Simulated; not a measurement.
CH₉BN₂Si (`CN[SiH2]BN`), relaxed with RKS PBE-D4/def2-SVP from a rough embedded geometry. The force threshold is 0.03 eV/Å; the program also tests the step.

The species carries charge 0 and has multiplicity 1.

Start:

```xyz
14

C     2.166   -0.859   -0.037
N     0.874   -0.596    0.497
Si   -0.173   -0.091   -0.854
B    -1.967    0.421   -0.149
N    -2.145    1.438    0.877
H     2.170   -1.743   -0.725
H     2.851   -1.196    0.839
H     2.668    0.020   -0.464
H     1.003    0.242    1.136
H    -0.264   -1.116   -1.872
H     0.410    1.147   -1.497
H    -2.874   -0.211   -0.594
H    -3.119    1.432    1.123
H    -1.600    1.113    1.720
```

```csv
step,energy (eV),largest force (eV/Å),largest move (Å)
1,-12701.1267,2.687,0.000
2,-12701.7219,1.908,0.195
3,-12701.9278,2.522,0.199
4,-12702.1143,1.388,0.124
5,-12702.2048,1.230,0.178
6,-12702.2168,1.337,0.108
7,-12702.2329,0.725,0.200
8,-12702.2788,0.152,0.200
9,-12702.2933,0.117,0.127
10,-12702.3134,0.393,0.193
11,-12702.3200,0.661,0.194
12,-12702.3378,0.541,0.152
13,-12702.3585,0.188,0.072
14,-12702.3630,0.180,0.200
15,-12702.3722,0.125,0.063
16,-12702.3741,0.052,0.032
17,-12702.3747,0.022,0.028
```

End:

```xyz
14

C     2.119   -0.765    0.233
N     0.874   -0.011    0.252
Si   -0.259    0.013   -1.114
B    -1.987    0.695   -0.308
N    -2.022    0.592    1.084
H     1.933   -1.778   -0.183
H     2.520   -0.908    1.261
H     2.935   -0.309   -0.381
H     0.994    0.909    0.692
H    -0.353   -1.426   -1.571
H     0.236    0.780   -2.330
H    -2.952    1.150   -0.896
H    -2.813    0.867    1.670
H    -1.225    0.192    1.593
```

It took 17 s on 4 threads of an Intel Xeon Platinum 8488C on a shared host, with 0.18 GiB of host memory at the peak.
